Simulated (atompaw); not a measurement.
## Logarithmic derivatives: lanthanum, PAW (atompaw)

lanthanum (La), PAW, made with atompaw 4.2.0.5 (PBEsol, scalar-relativistic). Core [Kr] 4d10, reference 4f0 5s2 5p6 5d1 6s0 6p0 (charge +2). Waves: 5s (bound): rc 2.55 bohr; 6s (bound, empty): rc 3.00 bohr; 5p (bound): rc 2.05 bohr; 6p (bound, empty): rc 3.00 bohr; 5d (bound): rc 3.00 bohr; 5d channel at 8.71 Ry: rc 3.00 bohr; 4f (bound, empty): rc 1.80 bohr; 4f channel at -0.75 Ry: rc 1.80 bohr. Local part: troulliermartins scheme with l = 4 at 1 Ry, radius 2.75 bohr. Core correction: smooth core density matched at 2.90 bohr. Augmentation charge: sinc compensation charge, radius 2.90 bohr; PAW radius 3.00 bohr; waves and projectors: custom polynom2 7 10 vanderbiltortho.

The phase is arctan(r·u′/u) with u = r·R(r), unwrapped; energies in Ry, scanned from -6 to 5 Ry. A pole is an energy at which the radial function vanishes at the test radius. The pseudo phase is shifted by a multiple of π to meet the all-electron one at the reference energy, and phase errors are pseudo minus all-electron; the curves can meet again beyond the range given. Levels narrower than the energy grid can be missing from the lists of poles.

Problem. For each channel, where are the poles, and over which energies does the pseudopotential scatter like the atom?

Solution.

| channel | radius (bohr) | reference energy (Ry) | poles, all-electron | poles, pseudo | unbroken range about the reference energy with phases within 0.05 rad | phase error 1 Ry above the reference energy (rad) |
| --- | --- | --- | --- | --- | --- | --- |
| s | 3.00 | -0.98 | -3.69, 2.00 | -3.69, 0.71, 3.03 | below -0.5 | -0.081 |
| p | 3.00 | -0.72 | -2.33, 3.22 | -2.33, 1.51 | below -0.1 | -0.295 |
| d | 3.00 | -1.08 | -0.29 | -0.04 | -1.3 to -0.2 | +0.056 |
| f | 3.00 | -1.25 | -1.19, 2.32 | -1.19, 3.04 | below 0.2 | +0.003 |

Phases in the d channel:

```csv
E (Ry),all-electron,pseudo
-6.00,1.418,1.431
-5.76,1.414,1.428
-5.52,1.409,1.424
-5.28,1.405,1.420
-5.04,1.399,1.416
-4.80,1.393,1.411
-4.56,1.387,1.405
-4.32,1.379,1.399
-4.08,1.371,1.392
-3.84,1.361,1.384
-3.60,1.350,1.374
-3.36,1.336,1.363
-3.12,1.320,1.349
-2.88,1.300,1.331
-2.64,1.273,1.308
-2.40,1.237,1.276
-2.16,1.185,1.229
-1.92,1.099,1.151
-1.68,0.935,0.999
-1.44,0.526,0.600
-1.20,-0.457,-0.442
-0.96,-1.139,-1.134
-0.72,-1.389,-1.368
-0.48,-1.510,-1.474
-0.24,-1.583,-1.536
0.00,-1.637,-1.577
0.24,-1.683,-1.608
0.48,-1.726,-1.633
0.72,-1.772,-1.655
0.96,-1.826,-1.675
1.20,-1.896,-1.696
1.44,-1.998,-1.717
1.68,-2.167,-1.742
1.92,-2.488,-1.770
2.16,-3.099,-1.807
2.40,-3.763,-1.858
2.64,-4.136,-1.937
2.88,-4.324,-2.080
3.12,-4.433,-2.410
3.36,-4.503,-3.256
3.60,-4.551,-4.061
3.84,-4.588,-4.369
4.08,-4.617,-4.505
4.32,-4.641,-4.581
4.56,-4.661,-4.630
4.80,-4.678,-4.664
```

Cost: the atompaw run behind this needed 16 s of wall time on one thread (processor not recorded). Launch command: `atompaw < La.input > La.log`.
